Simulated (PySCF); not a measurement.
C2H6Al2Cl4, singlet, at a GFN2-xTB geometry (such geometries of metal compounds can be far from the true shape). Base run: SCAN/STO-3G (PySCF).

Geometry (Å):
```xyz
14

Al     1.2835    -0.0041    -0.0429
Al    -1.2833     0.0043    -0.0504
C      0.0069     1.7576    -0.3966
H      0.8720     2.3043     0.0197
H     -0.8571     2.3099     0.0147
H      0.0107     1.9695    -1.4715
Cl     1.9057    -0.0114     1.8870
Cl     2.5672    -0.0039    -1.6110
C     -0.0045    -1.7554    -0.4062
H     -0.8720    -2.3043     0.0020
H      0.8570    -2.3100     0.0071
H     -0.0021    -1.9614    -1.4823
Cl    -1.9167     0.0011     1.8758
Cl    -2.5577     0.0128    -1.6259
```
All else is at PySCF's defaults.
Base energy -2379.16087 Eh.

Each row names what was changed in the base input (with any setting that the change needs).

| change | ΔE vs base (mEh) | grid points | electrons on the grid |
|---|---|---|---|
| base | 0.000 | 200968 | 111.99999 |
| grids.radi_method = gauss_chebyshev | -42.684 | 195688 | 111.99999 |
| grids.level = 4 | -29.015 | 323608 | 111.99999 |
| grids.radi_method = delley | -36.911 | 210208 | 111.99999 |
| grids.atom_grid = (150, 974) | -26.390 | 1099560 | 112.00000 |
| grids.atom_grid = (50, 194) | -103.7 | 91040 | 112.00015 |
| grids.level = 5 | -23.997 | 485488 | 112.00000 |
| grids.level = 0 | -316.0 | 15640 | 112.02148 |
| grids.level = 7 | -26.144 | 987424 | 112.00000 |
| grids.atom_grid = (99, 590) | -26.909 | 440776 | 111.99999 |
| grids.atom_grid = (75, 302) | -8.773 | 199168 | 112.00001 |
